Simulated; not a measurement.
The numbers below are computed, except where a source is named.
Task: Coulomb parameter of the 4d shell of the zirconium ion Zr2+ in the model configuration [Kr] 4d1 5s1, as a second difference U = [E(n + 0.25) + E(n - 0.25) - 2 E(n)] / (0.25)^2 with all orbitals relaxed. "Bare": the charge of the atom changes with n. "Screened": the 5s shell takes up the change at fixed total charge, which measures U(4d,4d) + U(5s,5s) - 2 U(4d,5s). Level of theory: Dirac Kohn-Sham, PBE, spin-unpolarised, spherical densities, point nucleus; open shells are shared between the two j in proportion to 2j + 1 (a radial shooting solver on a logarithmic mesh with Libxc functionals). Estimate both.

Result: U(bare) = 10.632 eV, U(screened by 5s) = 1.117 eV.

Run times: 5 timed runs behind this took 0.09 to 0.1 s of wall time each (median 0.09 s), on one thread (processor not recorded).
